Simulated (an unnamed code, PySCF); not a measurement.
Reaction 2 R1 → P1, each structure at its B3LYP-D3(BJ)/def2-SVP stationary point, reached from a drawn start (curvature not checked).
R1: Cl3In (SMILES [Cl][In]([Cl])[Cl]), charge 0, multiplicity 1.
P1: Cl6In2 (SMILES [Cl][In-]1([Cl])[Cl+][In-]([Cl])([Cl])[Cl+]1), charge 0, multiplicity 1.

P less R. No zero-point or thermal terms; no spin–orbit coupling. No counterpoise correction, so basis-set superposition favours the dimer, most of all in the small def2-SVP set.

Frozen-core correlation throughout.

The values were computed with the unnamed code (Gaussian orbitals); PySCF for the D3/D4 terms. All values are computed, each at the level named. Elements past Kr take the def2 small-core potentials, without spin–orbit coupling.

PBE/def2-TZVPP gives -23.97 kcal/mol for the reaction energy.

Question: Predict the shift from PBE, with its sign, for: PBE-D3(BJ)/def2-TZVPP, r2SCAN/def2-TZVPP, PBE0/def2-TZVPP, wB97M-V/def2-TZVPP, MP2/def2-QZVPP, CCSD(T)/def2-SVP.

Answer: PBE-D3(BJ)/def2-TZVPP -3.96; r2SCAN/def2-TZVPP -5.53; PBE0/def2-TZVPP -1.61; wB97M-V/def2-TZVPP -6.53; MP2/def2-QZVPP -6.69; CCSD(T)/def2-SVP -10.99 kcal/mol. 0 of 6 lie above PBE; the widest gap is to CCSD(T)/def2-SVP.

The unnamed code is a quantum-chemistry and plane-wave program.
